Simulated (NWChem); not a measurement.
System: AlH₅S; SMILES of its parts S.[AlH3]

Here is an NWChem input.

```
start job
memory heap 200 mb stack 900 mb global 1100 mb
geometry units angstroms noautoz
  Al     0.027333    -1.391580     0.012277
  H      1.540231    -1.624565     0.463080
  H     -1.140167    -1.496340     1.095053
  H     -0.345254    -1.573918    -1.530839
  S      0.159972     1.209866     0.047994
  H      0.922229     1.414005    -1.046965
  H     -0.988728     1.504684    -0.596419
end
basis spherical
  * library 6-31+g*
end
dft
  xc hfexch
  iterations 150
end
tddft
  nroots 6
  notriplet
end
task tddft energy
```

Output (shortened):

```
             Northwest Computational Chemistry Package (NWChem) 7.3.0
             --------------------------------------------------------

 CS  symmetry detected

                             Geometry "geometry" -> ""
                             -------------------------

 Output coordinates in angstroms (scale by  1.889725989 to convert to a.u.)

  No.       Tag          Charge          X              Y              Z
 ---- ---------------- ---------- -------------- -------------- --------------
    1 Al                  13.0000     0.02021427    -1.37807407     0.00000000
    2 H                    1.0000     0.80640099    -1.54606027     1.37843787
    3 H                    1.0000     0.80640099    -1.54606027    -1.37843787
    4 H                    1.0000    -1.56697244    -1.56277152     0.00000000
    5 S                   16.0000     0.08187210     1.22626623     0.00000000
    6 H                    1.0000    -0.80928433     1.47479763     0.98272201
    7 H                    1.0000    -0.80928433     1.47479763    -0.98272201

 Effective nuclear repulsion energy (a.u.)      81.7913754920

      Symmetry information
      --------------------

 Group name             Cs
 Group number              2
 Group order               2
 No. of unique centers     5

  xc_inp: hfexch multiplicative factor not found.

                                 NWChem DFT Module
                                 -----------------

 Summary of "ao basis" -> "ao basis" (spherical)
 ------------------------------------------------------------------------------
       Tag                 Description            Shells   Functions and Types
 ---------------- ------------------------------  ------  ---------------------
 Al                         6-31+g*                 10       22   5s4p1d
 H                          6-31+g*                  2        2   2s
 S                          6-31+g*                 10       22   5s4p1d

      Symmetry analysis of basis
      --------------------------

        a'         38
        a"         16

            General Information
            -------------------
          SCF calculation type: DFT
          Wavefunction type:  closed shell.
          No. of atoms     :     7
          No. of electrons :    34
           Alpha electrons :    17
            Beta electrons :    17
          Charge           :     0
          Spin multiplicity:     1
          Use of symmetry is: off; symmetry adaption is: on
          Maximum number of iterations: 150
          AO basis - number of functions:    54
                     number of shells:    30
          Convergence on energy requested:  1.00D-06
          Convergence on density requested:  1.00D-05
          Convergence on gradient requested:  5.00D-04

              XC Information
              --------------
                     Hartree-Fock (Exact) Exchange  1.000

      Superposition of Atomic Density Guess
      -------------------------------------

 Sum of atomic energies:        -641.80626363

      Non-variational initial energy
      ------------------------------

 Total energy =    -642.146772
 1-e energy   =   -1051.138423
 2-e energy   =     327.200276
 HOMO         =      -0.344100
 LUMO         =       0.019384

      Symmetry analysis of molecular orbitals - initial
      -------------------------------------------------

  Numbering of irreducible representations:

     1 a'          2 a"

  Orbital symmetries:

     1 a'          2 a'          3 a'          4 a"          5 a'
     6 a'          7 a'          8 a"          9 a'         10 a'
    11 a'         12 a'         13 a"         14 a'         15 a'
    16 a"         17 a'         18 a'         19 a'         20 a"
    21 a'         22 a'         23 a"         24 a'         25 a"
    26 a'         27 a'

   convergence    iter        energy       DeltaE   RMS-Dens  Diis-err
 ---------------- ----- ----------------- --------- --------- ---------
 d= 0,ls=0.0,diis     1   -642.2594785346 -7.24D+02  8.34D-03  1.29D-01
 d= 0,ls=0.0,diis     2   -642.2930133414 -3.35D-02  2.52D-03  9.09D-03
 d= 0,ls=0.0,diis     3   -642.2953915877 -2.38D-03  8.64D-04  6.01D-04
 d= 0,ls=0.0,diis     4   -642.2956072327 -2.16D-04  1.94D-04  1.75D-05
 d= 0,ls=0.0,diis     5   -642.2956141760 -6.94D-06  4.15D-05  7.65D-07
 d= 0,ls=0.0,diis     6   -642.2956144295 -2.53D-07  1.23D-05  4.94D-08
 d= 0,ls=0.0,diis     7   -642.2956144501 -2.06D-08  2.27D-06  1.40D-09

         Total DFT energy =     -642.295614450059
      One electron energy =    -1052.129019500646
           Coulomb energy =      372.972397564144
    Exchange-Corr. energy =      -44.930368005525
 Nuclear repulsion energy =       81.791375491968

 Numeric. integr. density =        0.000000000000

                  Occupations of the irreducible representations
                  ----------------------------------------------

                     irrep           alpha         beta
                     --------     --------     --------
                     a'               13.0         13.0
                     a"                4.0          4.0

                       DFT Final Molecular Orbital Analysis
                       ------------------------------------

 Vector   15  Occ=2.000000D+00  E=-4.412310D-01  Symmetry=a'
              MO Center=  1.5D-01,  4.8D-01, -1.9D-14, r^2= 3.4D+00
   Bfn.  Coefficient  Atom+Function         Bfn.  Coefficient  Atom+Function
  ----- ------------  ---------------      ----- ------------  ---------------
    36      0.591508  5 S  py                40      0.356934  5 S  py
    32     -0.220783  5 S  py                35      0.176428  5 S  px
     6      0.166335  1 Al s                 39      0.131553  5 S  px
    24      0.122632  2 H  s                 26      0.122632  3 H  s
     8     -0.117200  1 Al py                23      0.097454  2 H  s

 Vector   16  Occ=2.000000D+00  E=-4.058528D-01  Symmetry=a"
              MO Center=  6.3D-01, -1.5D+00, -8.3D-13, r^2= 2.7D+00
   Bfn.  Coefficient  Atom+Function         Bfn.  Coefficient  Atom+Function
  ----- ------------  ---------------      ----- ------------  ---------------
     9      0.346512  1 Al pz                24      0.317230  2 H  s
    26     -0.317230  3 H  s                 23      0.224490  2 H  s
    25     -0.224490  3 H  s                  5     -0.149262  1 Al pz
    21     -0.085439  1 Al d  1              17      0.068713  1 Al pz
    52     -0.042857  6 H  s                 54      0.042857  7 H  s

[...]

                                NWChem TDDFT Module
                                -------------------

            General Information
            -------------------
           No. of orbitals :     108
            Alpha orbitals :      54
             Beta orbitals :      54
        Alpha frozen cores :       0
         Beta frozen cores :       0
     Alpha frozen virtuals :       0
      Beta frozen virtuals :       0
         Spin multiplicity :       1
    Number of AO functions :      54
        Use of symmetry is : off
      Symmetry adaption is : on
         Schwarz screening :  0.10D-07

              XC Information
              --------------
              Hartree-Fock (Exact) Exchange   1.00

             TDDFT Information
             -----------------
          Calculation type : TDHF
         Wavefunction type : Restricted singlets
          No. of electrons :      34
           Alpha electrons :      17
            Beta electrons :      17
              No. of roots :       6
          Max subspacesize :    5200
            Max iterations :     100
               Target root :       1
           Target symmetry : none
      Symmetry restriction : off
                 Algorithm : Optimal
        Davidson threshold :  0.10D-03

    6 smallest eigenvalue differences (eV)
--------------------------------------------------------
  No. Spin  Occ  Vir  Irrep   E(Occ)    E(Vir)   E(Diff)
--------------------------------------------------------
    1    1   17   18 a'       -0.403     0.044    12.164
    2    1   16   18 a"       -0.406     0.044    12.229
    3    1   17   19 a'       -0.403     0.072    12.949
    4    1   16   19 a"       -0.406     0.072    13.014
    5    1   15   18 a'       -0.441     0.044    13.192
    6    1   17   20 a"       -0.403     0.083    13.231
--------------------------------------------------------

  Entering Davidson iterations
  Restricted singlet excited states

  Iter   NTrls   NConv    DeltaV     DeltaE      Time
  ----  ------  ------  ---------  ---------  ---------
    1      6       0     0.61E-01   0.10+100        2.4
    2     18       0     0.33E-01   0.30E-01        2.5
    3     30       0     0.38E-01   0.57E-02        2.4
    4     42       0     0.12E+00   0.38E-01        2.5
    5     54       0     0.29E-01   0.11E-01        2.5
    6     66       0     0.62E-02   0.16E-02        2.4
    7     78       1     0.14E-02   0.45E-04        2.5
    8     88       4     0.30E-03   0.16E-05        2.6
    9     91       6     0.61E-04   0.47E-07        2.5
  ----  ------  ------  ---------  ---------  ---------
  Convergence criterion met

  Ground state a'       -642.295614450059 a.u.

  ----------------------------------------------------------------------------
  Root   1 singlet a"             0.266370437 a.u.                7.2483 eV
  ----------------------------------------------------------------------------
     Transition Moments    X -0.00000   Y -0.00000   Z -0.08946
     Dipole Oscillator Strength                    0.0014211590
     Electric Quadrupole                           0.0000001599
     Magnetic Dipole                               0.0000005842
     Total Oscillator Strength                     0.0014219031

     Occ.   13  a'  ---  Virt.   25  a"  -0.15301 X
     Occ.   14  a'  ---  Virt.   23  a"  -0.07038 X
     Occ.   14  a'  ---  Virt.   25  a"   0.21762 X
     Occ.   15  a'  ---  Virt.   20  a"  -0.10455 X
     Occ.   15  a'  ---  Virt.   23  a"  -0.31707 X
     Occ.   15  a'  ---  Virt.   25  a"   0.86536 X
     Occ.   15  a'  ---  Virt.   44  a"   0.07651 X
     Occ.   16  a"  ---  Virt.   18  a'   0.09878 X
     Occ.   16  a"  ---  Virt.   19  a'   0.07651 X
     Occ.   16  a"  ---  Virt.   27  a'   0.08112 X
     Occ.   17  a'  ---  Virt.   25  a"   0.14761 X
  ----------------------------------------------------------------------------
  Root   2 singlet a'             0.275950976 a.u.                7.5090 eV
  ----------------------------------------------------------------------------
     Transition Moments    X  0.12500   Y -0.16365   Z  0.00000
     Dipole Oscillator Strength                    0.0078015285
     Electric Quadrupole                           0.0000001075
     Magnetic Dipole                               0.0000056297
     Total Oscillator Strength                     0.0078072656

     Occ.   14  a'  ---  Virt.   26  a'  -0.05565 X
     Occ.   15  a'  ---  Virt.   18  a'   0.17780 X
     Occ.   15  a'  ---  Virt.   19  a'  -0.06352 X
     Occ.   15  a'  ---  Virt.   26  a'  -0.07157 X
     Occ.   17  a'  ---  Virt.   18  a'   0.75816 X
     Occ.   17  a'  ---  Virt.   19  a'   0.29987 X
     Occ.   17  a'  ---  Virt.   22  a'  -0.21544 X
     Occ.   17  a'  ---  Virt.   26  a'   0.26928 X
     Occ.   17  a'  ---  Virt.   27  a'   0.38646 X
     Occ.   17  a'  ---  Virt.   35  a'  -0.05251 X
  ----------------------------------------------------------------------------
  Root   3 singlet a"             0.281239270 a.u.                7.6529 eV
  ----------------------------------------------------------------------------
     Transition Moments    X  0.00000   Y -0.00000   Z -0.16902
     Dipole Oscillator Strength                    0.0053565102
     Electric Quadrupole                           0.0000001325
     Magnetic Dipole                               0.0000058883
     Total Oscillator Strength                     0.0053625309

     Occ.   14  a'  ---  Virt.   25  a"  -0.06650 X
     Occ.   15  a'  ---  Virt.   25  a"  -0.13487 X
     Occ.   16  a"  ---  Virt.   18  a'   0.70345 X
     Occ.   16  a"  ---  Virt.   19  a'   0.38375 X
     Occ.   16  a"  ---  Virt.   21  a'   0.05083 X
     Occ.   16  a"  ---  Virt.   22  a'  -0.24286 X
     Occ.   16  a"  ---  Virt.   24  a'   0.08051 X
     Occ.   16  a"  ---  Virt.   26  a'   0.26570 X
     Occ.   16  a"  ---  Virt.   27  a'   0.41463 X
     Occ.   16  a"  ---  Virt.   35  a'  -0.06425 X
     Occ.   17  a'  ---  Virt.   23  a"   0.06129 X
     Occ.   17  a'  ---  Virt.   25  a"  -0.05230 X
  ----------------------------------------------------------------------------
  Root   4 singlet a'             0.286967070 a.u.                7.8088 eV
  ----------------------------------------------------------------------------
     Transition Moments    X -0.09434   Y -0.53009   Z  0.00000
     Dipole Oscillator Strength                    0.0554600058
     Electric Quadrupole                           0.0000002631
     Magnetic Dipole                               0.0000000071
     Total Oscillator Strength                     0.0554602760

     Occ.   13  a'  ---  Virt.   18  a'  -0.07752 X
     Occ.   14  a'  ---  Virt.   18  a'   0.14888 X
     Occ.   14  a'  ---  Virt.   26  a'  -0.07435 X
     Occ.   15  a'  ---  Virt.   18  a'   0.81902 X
     Occ.   15  a'  ---  Virt.   19  a'  -0.13951 X
     Occ.   15  a'  ---  Virt.   24  a'  -0.12789 X
     Occ.   15  a'  ---  Virt.   26  a'  -0.23994 X
     Occ.   15  a'  ---  Virt.   27  a'   0.19170 X
     Occ.   15  a'  ---  Virt.   30  a'  -0.11017 X
     Occ.   15  a'  ---  Virt.   31  a'  -0.09880 X
     Occ.   15  a'  ---  Virt.   36  a'   0.06751 X
     Occ.   17  a'  ---  Virt.   19  a'  -0.27323 X
     Occ.   17  a'  ---  Virt.   26  a'  -0.15522 X
     Occ.   17  a'  ---  Virt.   27  a'  -0.13171 X
  ----------------------------------------------------------------------------
  Root   5 singlet a'             0.305083639 a.u.                8.3018 eV
  ----------------------------------------------------------------------------
     Transition Moments    X -0.78081   Y -0.32090   Z -0.00000
     Dipole Oscillator Strength                    0.1449427106
     Electric Quadrupole                           0.0000017618
     Magnetic Dipole                               0.0000007909
     Total Oscillator Strength                     0.1449452633

     Occ.   14  a'  ---  Virt.   21  a'  -0.05775 X
     Occ.   15  a'  ---  Virt.   18  a'   0.21958 X
     Occ.   15  a'  ---  Virt.   21  a'   0.07770 X
     Occ.   16  a"  ---  Virt.   20  a"   0.21172 X
     Occ.   16  a"  ---  Virt.   23  a"   0.06130 X
     Occ.   17  a'  ---  Virt.   18  a'  -0.34720 X
     Occ.   17  a'  ---  Virt.   19  a'   0.77966 X
     Occ.   17  a'  ---  Virt.   21  a'   0.13499 X
     Occ.   17  a'  ---  Virt.   22  a'   0.28521 X
     Occ.   17  a'  ---  Virt.   24  a'  -0.07004 X
     Occ.   17  a'  ---  Virt.   27  a'   0.13037 X
     Occ.   17  a'  ---  Virt.   30  a'   0.07909 X
     Occ.   17  a'  ---  Virt.   32  a'  -0.09963 X
     Occ.   17  a'  ---  Virt.   34  a'   0.05247 X
  ----------------------------------------------------------------------------
  Root   6 singlet a"             0.310129151 a.u.                8.4390 eV
  ----------------------------------------------------------------------------
     Transition Moments    X  0.00000   Y  0.00000   Z -0.81376
     Dipole Oscillator Strength                    0.1369131934
     Electric Quadrupole                           0.0000019287
     Magnetic Dipole                               0.0000011339
     Total Oscillator Strength                     0.1369162559

[...]
```

Level: Hartree-Fock/6-31+G* (spherical d), TDHF. All runs use the structure optimised with B3LYP/6-31G* (spherical d).
